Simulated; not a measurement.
```yaml
crystal:
  periodic: [false, false, false]
  atoms:
    - {symbol: Ta, position_ang: [-1.685647, -0.971267, -0.620187]}
    - {symbol: Ta, position_ang: [-0.445956, 1.526705, 0.113251]}
    - {symbol: Ta, position_ang: [1.100186, -1.130922, 0.107999]}
    - {symbol: Te, position_ang: [-0.930745, -0.537375, 1.977518]}
    - {symbol: Te, position_ang: [0.019359, -2.568565, -1.953801]}
    - {symbol: Te, position_ang: [-2.243734, 1.306598, -1.938860]}
    - {symbol: Te, position_ang: [2.144584, 1.255826, -0.641582]}
    - {symbol: Te, position_ang: [-0.807993, 3.649002, 1.505217]}
    - {symbol: Te, position_ang: [2.773443, -2.509501, 1.476847]}
basis:
  gaussian: {orbitals: def2-TZVP, initial_orbitals: start.molden}
magnetization: {spin_polarized: true, initial_magnetization: 3}
hamiltonian: {xc: pbe0, dispersion: d4}
scf: {omitted_lower_state_checks: [starts]}
output: {orbitals: {seedname: orbitals}}
```

The file start.molden holds the orbitals of an earlier run on this structure, at another level or in another basis.

```sh
$ dft run in.yaml --threads 4 --pin off --events-out ev --progress --plain --max-ram 6963MiB
```

Q: Does this run fit into the memory that it is given?

A: No. It has 420 basis functions, and the program plans for 9 GiB where 7 GiB are given.

The PBE0-D4/def2-TZVP single point behind this (9 atoms in its input) lasted 16 s of wall time on 4 threads of Arm Neoverse V1. The host was shared, so the time is rough. The program was a development build.
